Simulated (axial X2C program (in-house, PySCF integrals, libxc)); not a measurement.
## Low determinants of Ac

Computed with an axial X2C code built on PySCF integrals, basis dyall-v3z (cores contracted in-house), spin-free (one-electron X2C) and two-component (2c, atomic mean-field Coulomb and Gaunt terms). Energies in eV from the lowest row of each column (rows without correlated energies are left out; n/a marks j-coupled starts, which PBE0 does not hold); electrons by l are Mulliken totals of the Hartree–Fock solution, and PBE0 can relax to another configuration under the same block occupation. Coupled cluster uses truncated natural virtuals with an MP2 remainder. Frozen shells in the correlated columns: 5 s, 4 p, 3 d, 1 f.

Spin-free determinants:

```
     electrons by l  M_S, M_L    HF   MP2  PBE0
    s14 p30 d31 f14    1/2, 0  0.05  0.00  0.00
    s14 p30 d31 f14    1/2, 1  0.11  0.03  0.06
s13.8 p30 d31.2 f14    1/2, 2  0.00  0.06  0.06
    s13 p30 d32 f14    3/2, 3  0.64  1.12  0.96
    s13 p30 d32 f14    3/2, 2  0.60  1.14  0.83
    s13 p30 d32 f14    3/2, 0  0.71  1.24  0.82
    s13 p30 d32 f14    3/2, 1  0.91  1.33  1.03
    s13 p30 d32 f14    3/2, 1  1.01  1.41  1.12
```

Two-component determinants:

```json
{"electrons by l": "s14 p30 d31 f14", "2M_J": "1", "HF": "0.16", "MP2": "0.00", "PBE0": "0.05"}
{"electrons by l": "s13.8 p30 d31.2 f14", "2M_J": "3", "HF": "0.00", "MP2": "0.04", "PBE0": "0.00"}
{"electrons by l": "s13.8 p30 d31.2 f14", "2M_J": "5", "HF": "0.24", "MP2": "0.33", "PBE0": "0.29"}
{"electrons by l": "s13.6 p31 d30.4 f14", "2M_J": "1", "HF": "0.30", "MP2": "1.00", "PBE0": "1.05"}
{"electrons by l": "s13 p30 d32 f14", "2M_J": "1", "HF": "0.71", "MP2": "1.17", "PBE0": "0.79"}
{"electrons by l": "s13 p30 d32 f14", "2M_J": "7", "HF": "0.83", "MP2": "1.38", "PBE0": "1.04"}
{"electrons by l": "s13 p30 d32 f14", "2M_J": "1", "HF": "1.05", "MP2": "1.41", "PBE0": "1.05"}
{"electrons by l": "s13 p30 d32 f14", "2M_J": "9", "HF": "0.90", "MP2": "1.41", "PBE0": "1.22"}
```

Tabulated ground level (NIST Atomic Spectra Database): J = 3/2; in such heavy atoms levels mix terms and configurations.

Spin-free rows of one term, and 2c rows of one J level, should be degenerate; broken spherical symmetry, the missing current term of PBE0 and determinants that mix terms or J levels spread them. The search is wide but not exhaustive and can miss a configuration; gaps between s and d configurations can be off by some tenths of an eV with this basis and core.

The run took 110 s on 1 thread of Arm Neoverse V1 (shared host).
